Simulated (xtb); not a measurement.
H2ISi, charge +1, singlet, at a GFN2-xTB geometry (a state made from the parent by changing its charge). Base run: xtb with GFN2-xTB.

Here is a job for xtb.
```
$ xtb mol.xyz --gfn 2 --chrg 1 --json

# file mol.xyz
4

Si    -1.82000623     0.04632075    -0.02382735
I      0.57599065    -0.01465946     0.00754081
H     -2.49146625     1.33625566    -0.02296859
H     -2.55595083    -1.20779449    -0.04311171
```

The base run was repeated with changes; each row names its change, and settings that it needs were set with it.

```csv
change,ΔE vs base (kJ/mol),HOMO-LUMO gap (eV),G_solv (kcal/mol),SCF cycles
base,0.00,3.14,-,16
alpb = dmso,-214.0,3.22,-52.80,17
acc = 0.0001,0.00,3.14,-,21
gbsa = toluene,…,3.22,…,17
acc = 0.1,0.00,3.14,-,18
```

Problem. Some entries are withheld; supply them.

Solution. 
- gbsa = toluene, ΔE vs base (kJ/mol): -205.8
- gbsa = toluene, G_solv (kcal/mol): -50.03

ALPB and GBSA are two models with their own fitted parameters for each solvent, which aren't always the measured dielectric constant.
